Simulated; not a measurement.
Values are calculated unless marked as measured or tabulated.
Initial-state core-level shifts of the americium ion Am+ when its valence configuration changes from [Rn] 5f7 7s1. Code: a radial shooting solver on a logarithmic mesh with Libxc functionals. Model: scalar-relativistic Kohn-Sham, BLYP, spin-unpolarised, spherical densities, finite nucleus; Fermi nuclear charge, rms radius 5.9048 fm. Shifts are changes of the shell-averaged eigenvalues in eV (positive: less bound); the change of the density at the nucleus, which sets a Mossbauer isomer shift, is in e/bohr^3, on a base of 8.756e+06.

| valence | 3s | 3p | 4f | 5d | density at nucleus |
|---|---|---|---|---|---|
| 5f7 7p1 | -1.450 | -1.450 | -1.453 | -1.465 | -212.0 |
| 5f7 6d0.5 7s0.5 | +0.475 | +0.475 | +0.475 | +0.497 | -108.3 |
| 5f5 6d2 7p1 | -11.869 | -11.868 | -11.809 | -10.872 | -5.9 |
| 5f8 | +4.752 | +4.752 | +4.757 | +4.584 | -275.4 |
| 5f6.5 7s1.5 | -2.974 | -2.974 | -2.967 | -2.814 | +176.3 |
| 5f6 6d1 7s1 | -4.943 | -4.943 | -4.926 | -4.542 | +114.1 |
| 5f5 6d2 7s1 | -10.436 | -10.436 | -10.374 | -9.440 | +245.6 |
| 5f6 7s2 | -6.251 | -6.250 | -6.228 | -5.874 | +379.3 |
| 5f7.5 7s0.5 | +2.603 | +2.603 | +2.603 | +2.497 | -150.3 |

Time and hardware: 10 timed runs behind this took 0.14 to 0.16 s of wall time each (median 0.15 s), on one thread (processor not recorded).
